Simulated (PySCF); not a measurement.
Computed shifts of a molecule C₄H₈O₂, KT2/pcSseg-1 run with PySCF, GIAO, gas phase, atoms alike by connectivity averaged where their shifts nearly agree, in ppm (number of nuclei): ¹³C: 68.1 (4). ¹H: 4.78 (4), 3.98 (4). References: ¹³C against TMS (σ = 185.1 ppm); ¹⁷O against H2O (σ = 330.4 ppm); ¹H against TMS (σ = 31.47 ppm), references at their B3LYP-D3(BJ)/def2-TZVP geometries, non-relativistic. Coordinates come from a PBE0-D3(BJ)/def2-SVP optimisation. The values are those of a single conformer.

Problem. Which structure fits?
A. CCC1OCO1
B. OCC1COC1
C. C=COCCO
D. C1COCCO1

Solution. D, C1COCCO1 (1,4-dioxane), computed here in the twist-boat form (D₂, no centre of inversion), not the chair that the real molecule takes. The two ¹H values belong to this fixed ring; at room temperature ring inversion averages the protons to one signal.
